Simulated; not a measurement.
Reactions of `C#CCC(=O)O`.

Calculated with an electronic-structure code (gas phase, PBE0-D4/def2-TZVP geometries, no zero-point term in ΔE). CBS: MP2 limit from def2 TZ/QZ plus the TZ coupled-cluster correction, frozen cores. This one scheme is used for every species. DFT in def2-TZVPP. For Se outer-core shells are correlated without core-valence functions, which leaves a few kJ/mol of doubt a bond. Scalar relativity is left out up to krypton. Each species was taken in one conformer, which may not be the lowest.

```
                                    reaction  MP2/CBS(def2) (kcal/mol)  RPA@PBE/def2-TZVPP (kcal/mol)  CCSD/CBS(def2) (kcal/mol)  PBE-D4 (kcal/mol)  CCSD(T)/CBS(def2) (kcal/mol)
 `C#CCC(=O)O` + ethanol → `C#CCOCC` + `O=CO`                      13.8                           11.0                       13.3               12.0                          13.0
  `C#CCC(=O)O` + H₂Se → `C#CC[SeH]` + `O=CO`                       5.7                            5.8                        7.1                5.7                           6.7
     `C#CCC(=O)O` + H₂O → `O=C(O)O` + `C#CC`                      -4.6                           -6.3                       -5.8               -8.4                          -5.3
`C#CCC(=O)O` + H₂Se → `O=C(O)[SeH]` + `C#CC`                      -1.6                           -0.3                        0.4               -3.9                          -0.4
 `C#CCC(=O)O` + CH₄ → `CCC(=O)O` + acetylene                       3.7                            2.3                        2.5                5.1                           2.7
```

Largest T1 diagnostic: 0.016, for `O=CO`.

Wall times of runs on species here (3 to 14 atoms): PBE-D4/def2-TZVPP single point (13 runs), 0.25 to 3.1 s each; PBE0-D4/def2-TZVPP single point (13 runs), 0.2 to 3.7 s each; PBE0-D4/def2-TZVP relaxation (13 runs), 0.8 to 33 s each; CCSD(T)/def2-TZVPP single point (13 runs), 0.3 s to 13 min each; PBE0-D4/def2-TZVP vibrational analysis (13 runs), 0.8 s to 3.2 min each. They ran on 2 to 4 threads of various AMD EPYC, Arm Neoverse and Intel Xeon processors (where recorded). Some hosts were shared, and the program was a development build.
